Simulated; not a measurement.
Results at the PBE0-D4/def2-TZVP geometry: ideal-gas entropy at 298 K and 1 bar (rigid rotor, harmonic PBE0-D4/def2-TZVP) 388 J/(mol·K); size of the dipole moment (B3LYP/def2-TZVPP) 1.22 D; size of the dipole moment (ωB97M-V/def2-TZVPP) 1.24 D.

Each molecule was computed in one conformer, which needn't be the lowest.

Problem. Which molecule gave them?
A. `[SiH3]O[SiH][SiH3]`•
B. `[CH2]C(F)F`•
C. `[CH3][In][SH]`•
D. `O[Si]([SiH3])[SiH3]`•

Solution. D. The others give `[CH3][In][SH]`•: 346, 2.43, 2.42; `[SiH3]O[SiH][SiH3]`•: 395, 0.36, 0.34; `[CH2]C(F)F`•: 301, 2.21, 2.20.

B3LYP here is the variant with VWN-RPA as its local correlation; programs differ in this.

Wall times of runs on species here: PBE0-D4/def2-TZVP vibrational analysis (4 runs), 56 s to 3.5 min each. They ran on 2 to 4 threads of various AMD EPYC and Intel Xeon processors (where recorded). Some shared hosts; development build.
